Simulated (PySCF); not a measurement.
fluoronium with 1 HF (F₂H₃), SMILES F.[FH2+] (of its parts, which are bonded in the computed structure), charge +1, multiplicity 1.

Geometry optimised at ωB97X-D3(BJ)/def2-TZVP.

Calculation: PySCF with ωB97X/def2-TZVPD.

Gas-phase values at a fixed geometry.

### Question
Estimate the frontier levels, gap, dipole moment and polarisability. (Estimate from the structure and the level; the computed values follow.)

### Answer

- highest occupied level = -23.45 eV
- lowest empty level = -4.12 eV
- orbital gap = 19.33 eV
- dipole moment about the centre of nuclear charge = 0.00 D
- mean static polarisability = 9.9 bohr³ (1.47 Å³)
- polarisability, principal values = 7.7, 8.8, 13.3 bohr³
